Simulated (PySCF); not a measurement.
A PySCF script (with the pyscf-properties extension) for the NMR shieldings of SMILES C=C(C)P(CP)CP, C5H13P3, on a GFN2-xTB geometry:

```python
import basis_set_exchange as bse
import numpy as np
from pyscf import gto, dft
from pyscf.prop import nmr

atoms = """
C    -1.774243   -1.962376   -0.215596
C    -1.588797   -0.718914    0.208053
C    -2.694376    0.293903    0.242202
P    -0.020567   -0.163805    0.982722
C     0.270967    1.438552    0.084643
P     1.883146    1.971596    0.840045
C     1.208151   -1.142256   -0.010881
P     2.832691   -0.274686   -0.225906
H    -0.991773   -2.702012   -0.207445
H    -2.730238   -2.290490   -0.592792
H    -3.661894   -0.182575    0.099121
H    -2.557355    1.035704   -0.545325
H    -2.694832    0.815023    1.200003
H    -0.514071    2.165020    0.292975
H     0.367551    1.274169   -0.992478
H     2.314520    2.790093   -0.199349
H     1.356595    3.062515    1.557115
H     0.802846   -1.311006   -1.016451
H     1.376171   -2.109919    0.471265
H     3.435242   -1.395274   -0.836609
H     3.371346   -0.576318    1.018919
"""
names = dict.fromkeys(["C", "P", "H"], "pcSseg-1")
basis = {el: gto.basis.parse(bse.get_basis(n, elements=[el], fmt="nwchem")) for el, n in names.items()}
mol = gto.M(atom=atoms, basis=basis, charge=0, verbose=0)
mf = dft.RKS(mol, xc="PBE0")
mf.grids.level = 2
mf.grids.alignment = dft.numint.BLKSIZE   # the property module wants whole blocks of grid points
mf.conv_tol = 1e-9
mf.kernel()

calc = nmr.RKS(mf)   # GIAO
C = mf.mo_coeff
Co = C[:, mf.mo_occ > 0]
resp = mf.gen_response(singlet=True, hermi=2)
def vind(x):   # induced exchange potential for any number of trial vectors
    d = np.einsum("pi,xij,qj->xpq", C, 2 * x.reshape(-1, C.shape[1], Co.shape[1]), Co, optimize=True)
    return np.einsum("xpq,pi,qj->xij", resp(d - d.transpose(0, 2, 1)), C, Co, optimize=True).ravel()
mo1, _ = nmr.rhf.solve_mo1(calc, with_cphf=vind)
sigma = calc.kernel(mo1)
for i, s in enumerate(sigma):   # ppm
    w = np.linalg.eigvalsh((s + s.T) / 2)
    print("%2d %-2s iso %8.1f  s11 %8.1f  s22 %8.1f  s33 %8.1f" % (i, mol.atom_pure_symbol(i), w.mean(), *w))
```

Task: What does it print?

Result: 
```
 0 C  iso     63.7  s11    -42.1  s22     79.9  s33    153.4
 1 C  iso     23.3  s11    -94.0  s22      6.2  s33    157.8
 2 C  iso    161.6  s11    148.0  s22    152.1  s33    184.5
 3 P  iso    368.9  s11    313.0  s22    367.8  s33    426.1
 4 C  iso    173.6  s11    160.8  s22    172.7  s33    187.2
 5 P  iso    526.3  s11    483.3  s22    519.8  s33    575.8
 6 C  iso    170.0  s11    157.7  s22    165.2  s33    187.3
 7 P  iso    508.7  s11    468.9  s22    513.3  s33    543.7
 8 H  iso     26.5  s11     22.5  s22     24.7  s33     32.3
 9 H  iso     26.0  s11     23.0  s22     24.8  s33     30.2
10 H  iso     29.7  s11     25.3  s22     27.8  s33     36.1
11 H  iso     29.7  s11     24.9  s22     30.0  s33     34.1
12 H  iso     29.9  s11     25.3  s22     29.7  s33     34.6
13 H  iso     29.7  s11     22.5  s22     29.4  s33     37.1
14 H  iso     30.2  s11     26.6  s22     28.5  s33     35.5
15 H  iso     29.0  s11     24.0  s22     25.7  s33     37.2
16 H  iso     28.1  s11     22.0  s22     25.6  s33     36.7
17 H  iso     30.3  s11     25.3  s22     29.5  s33     36.1
18 H  iso     29.0  s11     22.1  s22     28.3  s33     36.6
19 H  iso     27.8  s11     22.0  s22     24.8  s33     36.5
20 H  iso     28.8  s11     24.0  s22     26.2  s33     36.1
```

These numbers come from an equivalent density-fitted implementation of the same equations, which agrees with the script to about 0.01 ppm for H and up to a few tenths of a ppm for heavy atoms, so last digits may differ.

Size and cost of the density-fitted run: 222 basis functions, roughly 110 core-seconds.
